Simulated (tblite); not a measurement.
C₇H₁₆NP.
Cartesian coordinates in Å at the GFN2-xTB level; atoms count from 1:
```
atom  x, y, z in Å
C1     2.708   -0.476    2.096
C2     2.741   -0.575    0.779
C3     2.278    0.486   -0.153
P4     0.773   -0.098   -1.112
C5     0.259    1.531   -1.814
C6    -0.410   -0.112    0.332
N7    -1.775   -0.147   -0.145
C8    -2.080   -1.410   -0.781
C9    -2.718    0.157    0.911
H10    2.353    0.416    2.588
H11    3.039   -1.273    2.739
H12    3.099   -1.482    0.308
H13    3.049    0.696   -0.900
H14    2.041    1.409    0.385
H15    0.288    2.315   -1.059
H16    0.916    1.792   -2.642
H17   -0.758    1.428   -2.187
H18   -0.165   -0.972    0.983
H19   -0.263    0.805    0.913
H20   -3.087   -1.370   -1.195
H21   -2.015   -2.261   -0.086
H22   -1.371   -1.572   -1.594
H23   -2.686   -0.574    1.734
H24   -2.501    1.145    1.315
H25   -3.725    0.168    0.495
```

Calculated harmonic vibrations of the isolated species, GFN2-xTB (tblite), most abundant isotopes, no scaling. The method is semi-empirical: single wavenumbers can be off by several per cent or more. One conformer, not necessarily the lowest.

Harmonic wavenumbers (cm⁻¹): 31.0, 54.4, 71.8, 77.2, 134.4, 149.5, 162.6, 219.3, 226.5, 262.6, 280.1, 310.2, 370.4, 387.6, 413.2, 442.3, 588.2, 709.5, 738.6, 754.2, 819.9, 833.8, 874.7, 886.6, 890.7, 921.9, 954.5, 1015.8, 1039.2, 1056.6, 1058.4, 1078.1, 1114.5, 1165.1, 1167.4, 1189.9, 1239.4, 1267.2, 1285.0, 1289.3, 1312.4, 1409.5, 1409.9, 1421.3, 1432.8, 1439.3, 1445.1, 1447.9, 1479.4, 1485.9, 1493.8, 1495.3, 1709.5, 2778.8, 2843.7, 2853.1, 2913.9, 2933.6, 2937.7, 2986.6, 2994.0, 3006.9, 3011.3, 3013.1, 3013.6, 3022.7, 3054.6, 3095.2, 3125.0.

A = 1843, B = 833.9, C = 685.6 MHz; mass 145.102 u (most abundant isotopes); point group C1, symmetry number 1.

Q: What is the zero-point energy?

A: ½Σν̃ = 47049 cm⁻¹ = 134.52 kcal/mol.

Q: What is S at 400 K and 1 bar for an ideal gas of classical rigid rotors and harmonic oscillators?

A: Translation 42.31, rotation 30.98, vibration 55.43: S = 128.7 cal/(mol K).

Q: And Cp and H(400 K) − H(0)?

A: Cp = 60.10 cal/(mol K), of which vibrations give 52.15 (their classical limit is 69 R = 137.1); H(400 K) − H(0) = 14.16 kcal/mol without the zero-point energy, 10.98 from vibrations.

Q: Which modes carry the vibrational entropy at 400 K?

A: 31.0 cm⁻¹: 6.35; 54.4 cm⁻¹: 5.23; 71.8 cm⁻¹: 4.68; 77.2 cm⁻¹: 4.54; 134.4 cm⁻¹: 3.45; 149.5 cm⁻¹: 3.24 cal/(mol K); the other 63 give 27.94 together.

Q: How do the functions run with temperature in this model?

A: 
```csv
T (K),S (cal/(mol K)),Cp (cal/(mol K)),H − H(0) (kcal/mol),G − H(0) (kcal/mol),ln q(vib)
100,76.2,24.0,1.59,-6.03,3.00
200,96.5,35.8,4.60,-14.71,6.91
300,113.3,47.8,8.76,-25.22,10.58
500,143.3,71.1,20.74,-50.94,17.49
800,182.4,95.1,45.97,-99.98,27.24
1000,204.9,105.9,66.13,-138.76,33.28
```

q(vib) and H(0) count from the zero-point level.

Q: What must be added to the electronic energy to get the Gibbs energy at 400 K and 1 bar?

A: ZPE + [H(400 K) − H(0)] − T·S = 134.52 + 14.16 − 51.49 = 97.19 kcal/mol.

Q: Blend soft modes into free rotors: weight 1/[1 + (100 cm⁻¹/ν̃)⁴] for the oscillator and the rest for a rotor with moment μB/(μ + B), μ = h/(8π²ν), B = 10⁻⁴⁴ kg m². What vibrational entropy results?

A: 49.99 cal/(mol K) in place of 55.43, which changes −T·S at 400 K by +2.18 kcal/mol.

Hindered rotation and anharmonicity are outside this model. Other conformers, if any are populated, would add a mixing term that is left out. The structure is chiral; the term R ln 2 for an equal mix with its mirror image is left out.

Run time: the GFN2-xTB harmonic vibrations run behind this (25 atoms in its input) took 1.3 s (wall time) on one thread of Arm Neoverse V1. The host was shared, so the time is rough.
